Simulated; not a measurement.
Two members of one family (Series ZnMeX), computed with an electronic-structure code in the gas phase. The two geometries come from different levels. Binding counts from free atoms in the multiplicity of their measured ground term, without zero-point energy. The structures are stationary points that may keep the symmetry of their start.

First: ZnMeF (singlet, charge 0, PBE-D4/def2-TZVP geometry).

```xyz
6

Zn   -0.056    0.965    0.661
C     0.036   -0.615   -0.421
H    -0.885   -0.720   -1.010
H     0.154   -1.500    0.217
H     0.892   -0.552   -1.105
F    -0.141    2.422    1.659
```

| level | HOMO (eV) | LUMO (eV) | gap (eV) | binding per atom (eV) |
| --- | --- | --- | --- | --- |
| PBE-D4/def2-SVP | -7.05 | -1.08 | 5.97 | 3.36 |
| BLYP-D4/def2-TZVP | -7.51 | -1.42 | 6.08 | 3.24 |
| r2SCAN-D4/def2-TZVP | -7.83 | -1.04 | 6.79 | 3.31 |
| r2SCANh-D4/def2-TZVP | -8.27 | -0.74 | 7.53 | 3.28 |
| B3LYP-D4/6-31G | -8.25 | -0.57 | 7.68 | 3.35 |

Metal–donor distances: 1 × C 1.92 Å, 1 × F 1.77 Å.

Second: ZnMe(CN) (singlet, charge 0, B3LYP-D4/def2-SVP geometry).

```xyz
7

Zn   -0.2563   -0.2381   -0.4322
C     0.6350    0.5909    1.0709
H     0.0349    1.4239    1.4698
H     1.6178    0.9873    0.7722
H     0.7916   -0.1383    1.8831
C    -1.1431   -1.0635   -1.9296
N    -1.6799   -1.5622   -2.8341
```

Problem. Estimate the same table for the second.

Solution. 
```
               level  HOMO (eV)  LUMO (eV)  gap (eV)  binding per atom (eV)
     PBE-D4/def2-SVP      -7.28      -1.24      6.04                   4.03
   BLYP-D4/def2-TZVP      -7.42      -1.92      5.50                   3.86
 r2SCAN-D4/def2-TZVP      -7.80      -1.73      6.07                   3.86
r2SCANh-D4/def2-TZVP      -8.26      -1.43      6.83                   3.82
      B3LYP-D4/6-31G      -8.23      -1.14      7.09                   3.83
```

Metal–donor distances: 2 × C 1.93 Å.

Run times: 18 timed runs behind this (inputs of 6 to 7 atoms) took 1.1 to 84 s of wall time each (median 4.3 s), on 4 threads of Intel Xeon at 2.5 GHz. For example: PBE-D4/def2-SVP single point (2 runs, 6 to 7 atoms), 1.1 to 1.5 s each; BLYP-D4/def2-TZVP single point (2 runs, 6 to 7 atoms), 2.3 to 2.4 s each; r2SCAN-D4/def2-TZVP single point (6 runs, 6 to 7 atoms), 3.7 to 84 s each; B3LYP-D4/def2-SVP relaxation (7 atoms), 21 s. Each time covers all that its run computed. The hosts were shared, so the times are rough. The program was a development build.
